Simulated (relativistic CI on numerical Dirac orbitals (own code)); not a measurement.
**Sensitivity of the levels of Hs XL to α and to the nuclear radius**

Computed by Dirac-Coulomb-Breit CI, separate exchange-only KLI orbitals for each configuration, derivatives by finite differences, unscaled Slater integrals, QED left out (own radial code, finite nucleus).

Configuration list (outside the closed core [Kr] 4d10 4f14): 5s²5p⁶5d, 5s²5p⁶5f, 5s²5p⁵5d², 5s²5p⁵5d5f, 5s²5p⁶6s, 5s5p⁶5d², 5s²5p⁶6p. Double excitations out of closed p, d and f shells are left out; levels of such configurations are missing from the list, as are those of other unlisted configurations, and high levels can miss mixing partners.

With x = (α/α₀)² − 1 an excitation energy changes as ω = ω₀ + qx; K = 2q/ω₀ is the relative enhancement. Terms are leading LS components, so labels can repeat. The field-shift factor is F = δν/δ⟨r²⟩ for the transition from the lowest level.

Lowest level 5s²5p⁶5d ²D3/2.

| Level | ω₀ (cm⁻¹) | q (cm⁻¹) | F (GHz/fm²) |
| --- | --- | --- | --- |
| 5s²5p⁶5d ²D5/2 | 268436 | 274400 | 77.4 |
| 5s²5p⁵5d² ⁴D°3/2 | 1215177 | 80030 | 179 |
| 5s²5p⁵5d² ⁴D°1/2 | 1224515 | 93040 | 182 |
| 5s²5p⁵5d² ⁴F°5/2 | 1241318 | 84150 | 182 |
| 5s²5p⁵5d² ²G°7/2 | 1251390 | 78870 | 180 |
| 5s²5p⁵5d² ²P°3/2 | 1304163 | 87640 | 185 |
| 5s²5p⁵5d² ⁴D°5/2 | 1463895 | 351800 | 255 |
| 5s²5p⁵5d² ⁴G°9/2 | 1487328 | 352400 | 257 |
| 5s²5p⁵5d² ⁴F°7/2 | 1491401 | 356000 | 258 |
| 5s²5p⁵5d² ⁴D°3/2 | 1504209 | 358300 | 256 |
| 5s²5p⁵5d² ⁴P°5/2 | 1507166 | 356600 | 258 |
| 5s²5p⁵5d² ²H°11/2 | 1517529 | 353700 | 260 |
| 5s²5p⁵5d² ²G°7/2 | 1520622 | 352500 | 258 |
| 5s²5p⁵5d² ²S°1/2 | 1532845 | 354400 | 256 |
| 5s²5p⁵5d² ²F°7/2 | 1550749 | 355500 | 262 |
| 5s²5p⁵5d² ⁴D°5/2 | 1553883 | 353100 | 261 |
| 5s²5p⁵5d² ⁴S°3/2 | 1561416 | 355600 | 261 |
| 5s²5p⁵5d² ²G°9/2 | 1569173 | 354400 | 262 |
| 5s²5p⁵5d² ²F°5/2 | 1624283 | 341300 | 262 |
| 5s²5p⁵5d² ²D°3/2 | 1661587 | 380700 | 207 |
| 5s²5p⁵5d² ²P°1/2 | 1702289 | 357500 | 240 |
| 5s²5p⁵5d² ⁴G°11/2 | 1755051 | 623000 | 335 |
| 5s²5p⁵5d² ²D°5/2 | 1771392 | 626700 | 334 |

At this charge energies of transitions that change n are usually good to better than 1 %, and those within a shell (Δn = 0) to a few per cent.

Question: Which transition from the lowest level has the largest |K|?

Answer: 5s²5p⁶5d ²D5/2 at 268436 cm⁻¹, K = 2.04.
